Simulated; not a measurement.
Cu(PH3)(SeMe) (CH6CuPSe). Total charge 0; singlet. Geometry r2SCAN-D4/def2-SVP, that of the neutral singlet.

Cartesian coordinates in Å:
```
Cu 0.3314 -0.7252 0.3369
P -0.0587 -0.5738 2.4571
H 0.4159 0.5391 3.2072
H 0.4433 -1.5928 3.3127
H -1.3906 -0.5596 2.9604
Se 0.7806 -0.9570 -1.8499
C -0.0215 0.7324 -2.4981
H -1.0977 0.7717 -2.2816
H 0.1193 0.7598 -3.5880
H 0.4780 1.6055 -2.0568
```

Question: Estimate the orbital energies around the gap (eV) with PBE-D4/def2-TZVP, r2SCAN-D4/def2-TZVP, PBE0-D4/def2-TZVP.

Answer: 
```json
{"orbital": "HOMO−5", "PBE-D4/def2-TZVP": "-6.62", "r2SCAN-D4/def2-TZVP": "-6.77", "PBE0-D4/def2-TZVP": "-8.36"}
{"orbital": "HOMO−4", "PBE-D4/def2-TZVP": "-6.38", "r2SCAN-D4/def2-TZVP": "-6.52", "PBE0-D4/def2-TZVP": "-8.36"}
{"orbital": "HOMO−3", "PBE-D4/def2-TZVP": "-6.25", "r2SCAN-D4/def2-TZVP": "-6.42", "PBE0-D4/def2-TZVP": "-8.24"}
{"orbital": "HOMO−2", "PBE-D4/def2-TZVP": "-6.25", "r2SCAN-D4/def2-TZVP": "-6.41", "PBE0-D4/def2-TZVP": "-7.89"}
{"orbital": "HOMO−1", "PBE-D4/def2-TZVP": "-5.34", "r2SCAN-D4/def2-TZVP": "-5.46", "PBE0-D4/def2-TZVP": "-6.25"}
{"orbital": "HOMO", "PBE-D4/def2-TZVP": "-4.29", "r2SCAN-D4/def2-TZVP": "-4.46", "PBE0-D4/def2-TZVP": "-5.20"}
{"orbital": "LUMO", "PBE-D4/def2-TZVP": "-1.76", "r2SCAN-D4/def2-TZVP": "-1.57", "PBE0-D4/def2-TZVP": "-0.94"}
{"orbital": "LUMO+1", "PBE-D4/def2-TZVP": "-1.58", "r2SCAN-D4/def2-TZVP": "-1.39", "PBE0-D4/def2-TZVP": "-0.79"}
{"orbital": "LUMO+2", "PBE-D4/def2-TZVP": "-1.09", "r2SCAN-D4/def2-TZVP": "-0.60", "PBE0-D4/def2-TZVP": "-0.37"}
{"orbital": "LUMO+3", "PBE-D4/def2-TZVP": "0.06", "r2SCAN-D4/def2-TZVP": "0.44", "PBE0-D4/def2-TZVP": "1.02"}
{"orbital": "LUMO+4", "PBE-D4/def2-TZVP": "0.50", "r2SCAN-D4/def2-TZVP": "0.95", "PBE0-D4/def2-TZVP": "1.43"}
{"orbital": "LUMO+5", "PBE-D4/def2-TZVP": "1.34", "r2SCAN-D4/def2-TZVP": "1.96", "PBE0-D4/def2-TZVP": "2.13"}
{"orbital": "β HOMO", "PBE-D4/def2-TZVP": "-4.29", "r2SCAN-D4/def2-TZVP": "-4.46", "PBE0-D4/def2-TZVP": "-5.20"}
{"orbital": "β LUMO", "PBE-D4/def2-TZVP": "-1.76", "r2SCAN-D4/def2-TZVP": "-1.57", "PBE0-D4/def2-TZVP": "-0.94"}
```

Wall times with 10 atoms in the input: PBE-D4/def2-TZVP single point, 3.6 s; r2SCAN-D4/def2-TZVP single point, 7 s; PBE0-D4/def2-TZVP single point, 12 s. They ran on 4 threads of Intel Xeon Platinum 8259CL. Launch command: `dft run in.yaml --threads 4 --pin off --events-out ev --progress --plain --max-ram 3916MiB`. The times give a sense of scale, and aren't a controlled comparison. The hosts were shared, so the times are rough. The program was a development build.
